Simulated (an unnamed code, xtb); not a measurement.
## Relative energy of two structures of C3H4ClFNa+

Structure a: a singlet given by its coordinates. Structure b: a singlet given by its coordinates. Both are isolated ions in the gas phase, relaxed with BLYP-D3(BJ)/def2-SVP.

a (Å):

```yaml
atoms:
  - { symbol: C, position_ang: [-0.0898, -0.3340, -1.6719] }
  - { symbol: C, position_ang: [-0.6834, -0.7959, -0.3892] }
  - { symbol: C, position_ang: [-0.6918, -0.1969, 0.8132] }
  - { symbol: Cl, position_ang: [-1.4538, -0.9016, 2.2436] }
  - { symbol: F, position_ang: [-1.3162, -2.0441, -0.4965] }
  - { symbol: Na, position_ang: [-2.3662, -3.2309, 1.0560] }
  - { symbol: H, position_ang: [-0.8737, -0.2434, -2.4521] }
  - { symbol: H, position_ang: [0.6696, -1.0588, -2.0316] }
  - { symbol: H, position_ang: [0.3941, 0.6508, -1.5378] }
  - { symbol: H, position_ang: [-0.2246, 0.7776, 0.9959] }
```

Close contacts (Å): C1–C2 1.49, C2–C3 1.34, C2–F5 1.40, C3–Cl4 1.77, Cl4–Na6 2.77, F5–Na6 2.22, C1–H7 1.11, C1–H8 1.11, C1–H9 1.11, C3–H10 1.10.

b (Å):

```yaml
atoms:
  - { symbol: C, position_ang: [2.3826, 0.2400, 1.4736] }
  - { symbol: C, position_ang: [1.1900, -0.3574, 1.3979] }
  - { symbol: C, position_ang: [0.8150, -1.6603, 0.7955] }
  - { symbol: Cl, position_ang: [0.0001, -2.7745, 2.0721] }
  - { symbol: F, position_ang: [0.0654, 0.2979, 1.9375] }
  - { symbol: Na, position_ang: [-1.3502, -0.7568, 3.3240] }
  - { symbol: H, position_ang: [3.2725, -0.2669, 1.0776] }
  - { symbol: H, position_ang: [2.4906, 1.2450, 1.9044] }
  - { symbol: H, position_ang: [1.6968, -2.2134, 0.4324] }
  - { symbol: H, position_ang: [0.0605, -1.5644, -0.0069] }
```

Close contacts (Å): C1–C2 1.34, C2–C3 1.48, C2–F5 1.41, C3–Cl4 1.88, Cl4–Na6 2.73, F5–Na6 2.24, C1–H7 1.10, C1–H8 1.10, C3–H9 1.10, C3–H10 1.11.

Task: Which of the two would you expect CCSD(T)/def2-SVP + ΔMP2/def2-TZVPP electronic energies to favour?

Result: Too close to call at this level: CCSD(T)/def2-SVP + ΔMP2/def2-TZVPP gives E(b) − E(a) = +3.36 kJ/mol.

The same difference at several levels:

```json
{"level": "GFN2-xTB", "geometry": "GFN2-xTB", "E(b) − E(a) (kJ/mol)": "+23.69", "departure from the last row (kJ/mol)": "+20.33", "job, with rough time for the two": "optimisation"}
{"level": "HF/STO-3G", "geometry": "GFN2-xTB", "E(b) − E(a) (kJ/mol)": "+2.08", "departure from the last row (kJ/mol)": "−1.28", "job, with rough time for the two": "single point, 0.4 s"}
{"level": "r2SCAN-D4/def2-SVP", "geometry": "GFN2-xTB", "E(b) − E(a) (kJ/mol)": "+9.88", "departure from the last row (kJ/mol)": "+6.52", "job, with rough time for the two": "single point, 5.6 s"}
{"level": "BLYP-D3(BJ)/def2-SVP", "geometry": "BLYP-D3(BJ)/def2-SVP", "E(b) − E(a) (kJ/mol)": "+3.66", "departure from the last row (kJ/mol)": "+0.30", "job, with rough time for the two": "optimisation, 38 s"}
{"level": "HF/def2-SVP", "geometry": "BLYP-D3(BJ)/def2-SVP", "E(b) − E(a) (kJ/mol)": "−0.24", "departure from the last row (kJ/mol)": "−3.60", "job, with rough time for the two": "part of the CCSD(T) run"}
{"level": "MP2/def2-SVP", "geometry": "BLYP-D3(BJ)/def2-SVP", "E(b) − E(a) (kJ/mol)": "+10.84", "departure from the last row (kJ/mol)": "+7.48", "job, with rough time for the two": "part of the CCSD(T) run"}
{"level": "CCSD(T)/def2-SVP", "geometry": "BLYP-D3(BJ)/def2-SVP", "E(b) − E(a) (kJ/mol)": "+7.49", "departure from the last row (kJ/mol)": "+4.13", "job, with rough time for the two": "single point"}
{"level": "CCSD(T)/def2-SVP + ΔMP2/def2-TZVPP", "geometry": "BLYP-D3(BJ)/def2-SVP", "E(b) − E(a) (kJ/mol)": "+3.36", "departure from the last row (kJ/mol)": "", "job, with rough time for the two": "single point, 51 s"}
```

The largest departure from CCSD(T)/def2-SVP + ΔMP2/def2-TZVPP is that of GFN2-xTB, 20.33 kJ/mol. The last row adds to CCSD(T) the change of the MP2 difference between the two basis sets, here −4.13 kJ/mol.

With harmonic frequencies from BLYP-D3(BJ)/def2-SVP (ideal gas, rigid rotor, one conformer each, 298.15 K, 1 atm): on the last row, ΔE + ΔZPE = +4.35, ΔH = +3.72, ΔG = +4.82 kJ/mol.

The correlated steps freeze 10 core orbitals; the last core shell of Na is correlated, in a basis made for valence electrons. Mirror images aren't counted in ΔG. Programs: unnamed code, xtb 6.7.1; the last row on 2 threads of Arm Neoverse V1 on a shared host.
